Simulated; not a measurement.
Results of a calculation; reference values are marked as such.
Rf4+, 100 electrons, occupied as [Rn] 5f14. Level of theory: Dirac Kohn-Sham, XLYP, spin-unpolarised, spherical densities, point nucleus (a radial shooting solver on a logarithmic mesh with Libxc functionals).

Unscreened Slater integrals over Kohn-Sham orbitals (eV). Large and small components are both included.

F0(5f7/2,5f7/2): 26.089
F2(5f7/2,5f7/2): 13.008
F4(5f7/2,5f7/2): 8.5330
F6(5f7/2,5f7/2): 6.2832
F0(5f7/2,5f5/2): 26.457
F2(5f7/2,5f5/2): 13.196
F4(5f7/2,5f5/2): 8.6611
G2(5f7/2,5f5/2): 13.168
G4(5f7/2,5f5/2): 8.6461
G6(5f7/2,5f5/2): 6.3694
F0(5f7/2,6p3/2): 19.020
F2(5f7/2,6p3/2): 7.8142
G2(5f7/2,6p3/2): 4.4078
G4(5f7/2,6p3/2): 3.3553
F0(5f7/2,6p1/2): 21.759
G4(5f7/2,6p1/2): 5.1338
F0(5f5/2,5f5/2): 26.842
F2(5f5/2,5f5/2): 13.404
F4(5f5/2,5f5/2): 8.8066
F0(5f5/2,6p3/2): 19.142
F2(5f5/2,6p3/2): 7.6989
G2(5f5/2,6p3/2): 4.1530
G4(5f5/2,6p3/2): 3.1910
F0(5f5/2,6p1/2): 21.948
G2(5f5/2,6p1/2): 6.7409
F0(6p3/2,6p3/2): 16.365
F2(6p3/2,6p3/2): 8.9882
F0(6p3/2,6p1/2): 17.693
G2(6p3/2,6p1/2): 8.6731
F0(6p1/2,6p1/2): 19.609

The run behind this needed 0.26 s (wall time) on one thread (processor not recorded).
